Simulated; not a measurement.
Ta+, configuration [Xe] 4f14 5d3 6s1 (the NIST ground configuration).

All-electron calculation, Dirac Kohn-Sham, SOGGA, spin-unpolarised, spherical densities, finite nucleus; open shells fill j = l - 1/2 first; Fermi nuclear charge, rms radius 5.3507 fm. Program: a radial shooting solver on a logarithmic mesh with Libxc functionals.

Energy parts (hartree):
| part | energy |
|---|---|
| total | -15618.1037 |
| kinetic | 17523.7510 |
| electron-nucleus | -38934.5166 |
| Hartree | 6104.5300 |
| exchange-correlation | -311.8682 |

Orbitals (lengths in bohr, moments of r in powers of bohr):
orbital,occ.,eigenvalue (hartree),<r^4>
1s1/2,2,-2470.859,6.216e-07
2s1/2,2,-424.4734,0.00009350
2p1/2,2,-405.8008,0.00005643
2p3/2,4,-359.1508,0.00008127
3s1/2,2,-97.41480,0.003470
3p1/2,2,-89.09140,0.003069
3p3/2,4,-79.04974,0.004021
3d3/2,4,-64.95016,0.002744
3d5/2,6,-62.76215,0.002981
4s1/2,2,-20.04492,0.08236
4p1/2,2,-16.61073,0.09043
4p3/2,4,-14.29577,0.1189
4d3/2,4,-8.64264,0.1556
4d5/2,6,-8.21731,0.1699
5s1/2,2,-2.92343,2.770
5p1/2,2,-1.92911,4.449
5p3/2,4,-1.60776,6.292
4f5/2,6,-1.19253,0.6626
4f7/2,8,-1.11969,0.7225
6s1/2,1,-0.41959,173.8
5d3/2,3,-0.38921,51.59
5d5/2,0,-0.36596,60.15
6p1/2,0,-0.25507,443.4
6p3/2,0,-0.22892,596.0

The highest occupied level is 5d3/2 at -10.591 eV. For comparison, the ionisation energy in NIST's Atomic Spectra Database is 16.2 eV (semi-empirical). In exact Kohn-Sham theory the highest level is minus the ionisation energy, but local and semilocal functionals leave it too shallow, through self-interaction and a potential that decays too fast; potentials with the right tail come closer. The density falls to 0.001 e/bohr^3 at r = 4.36 bohr.

Beside tabulated values, note that spin-unpolarised runs miss the spin-polarisation part of the exchange energy of open shells.

Timing: the run behind this took 0.19 s (wall time) on one thread (processor not recorded).
